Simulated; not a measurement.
Results of a calculation; reference values are marked as such.
Species: Ta2+. Configuration: [Xe] 4f14 5d2.5 6s0.5 (fractional occupations, a model configuration). Level of theory: Dirac Kohn-Sham, Wu-Cohen GGA, spin-unpolarised, spherical densities, finite nucleus; open shells fill j = l - 1/2 first; Fermi nuclear charge, rms radius 5.3507 fm (a radial shooting solver on a logarithmic mesh with Libxc functionals).

Normalised radial functions P(r) = r R(r) (large component), r in bohr:

| r | 5d3/2 |
|---|---|
| 0.003183 | 0.0002 |
| 0.005063 | 0.0005 |
| 0.007988 | 0.0015 |
| 0.0127 | 0.0047 |
| 0.02021 | 0.0144 |
| 0.03188 | 0.0399 |
| 0.0507 | 0.0975 |
| 0.08 | 0.1833 |
| 0.1272 | 0.2177 |
| 0.2023 | 0.0348 |
| 0.3192 | -0.2834 |
| 0.5077 | -0.2389 |
| 0.8011 | 0.2927 |
| 1.274 | 0.7389 |
| 2.026 | 0.6858 |
| 3.197 | 0.3355 |
| 5.085 | 0.0703 |
| 8.087 | 0.0038 |

5d3/2: eigenvalue -19.556 eV, 2 radial nodes at r = 0.213, 0.640 bohr, <r> = 1.92 bohr, 90 % of the charge inside 2.97 bohr.

Timing: the run behind this needed 0.18 s on one thread (processor not recorded).
